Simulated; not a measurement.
Species: the neptunium ion Np3+. Configuration: [Rn] 5f3 6d1 (not the ground configuration).

Calculated with a radial shooting solver on a logarithmic mesh with Libxc functionals: scalar-relativistic Kohn-Sham, PBEsol, spin-unpolarised, spherical densities, finite nucleus; Fermi nuclear charge, rms radius 5.7436 fm.

Energy parts (Ry):
part                        energy
total                  -57479.5267
kinetic                 67804.2645
electron-nucleus      -145511.5856
Hartree                 21174.0229
exchange-correlation     -946.2285

Orbitals (lengths in bohr, moments of r in powers of bohr; <r^-3> diverges for s and p1/2; r(max) is where P^2 peaks):
\begin{tabular}{lrrrrrr}
orbital & occ. & eigenvalue (Ry) & <r> & <1/r> & r(max) & <r^-3> \\ \hline
1s & 2 & -8747.427 & 0.01344 & 124.9 & 0.007975 & - \\
2s & 2 & -1644.344 & 0.05642 & 29.46 & 0.04753 & - \\
2p & 6 & -1362.556 & 0.05270 & 24.49 & 0.04071 & 49710 \\
3s & 2 & -418.3225 & 0.1456 & 10.85 & 0.1346 & - \\
3p & 6 & -340.2633 & 0.1500 & 9.456 & 0.1376 & 12110 \\
3d & 10 & -273.3786 & 0.1365 & 8.764 & 0.1125 & 1333 \\
4s & 2 & -108.8884 & 0.3149 & 4.742 & 0.2995 & - \\
4p & 6 & -83.38187 & 0.3395 & 4.162 & 0.3205 & 3202 \\
4d & 10 & -58.01695 & 0.3521 & 3.760 & 0.3235 & 322.0 \\
4f & 14 & -31.26997 & 0.3473 & 3.419 & 0.2803 & 72.30 \\
5s & 2 & -26.00056 & 0.6526 & 2.149 & 0.6205 & - \\
5p & 6 & -18.04685 & 0.7345 & 1.853 & 0.6897 & 770.7 \\
5d & 10 & -9.74502 & 0.8585 & 1.543 & 0.7778 & 63.69 \\
6s & 2 & -5.60024 & 1.416 & 0.9323 & 1.309 & - \\
6p & 6 & -3.61878 & 1.715 & 0.7532 & 1.552 & 134.0 \\
5f & 3 & -2.26511 & 1.294 & 1.016 & 1.003 & 6.905 \\
6d & 1 & -1.76196 & 2.419 & 0.5230 & 2.095 & 7.024 \\
\end{tabular}

The highest occupied level is 6d at -23.973 eV. The electron density at the nucleus is 7.456e+06 e/bohr^3 (large components only). The density falls to 0.001 e/bohr^3 at r = 3.76 bohr. Summed over all electrons, <r^2> = 54.67 bohr^2, which gives a Langevin (diamagnetic) susceptibility term of -43.3 x 10^-6 cm^3/mol.

Cost: the calculation behind this took 0.24 s (wall time) on one thread (processor not recorded).
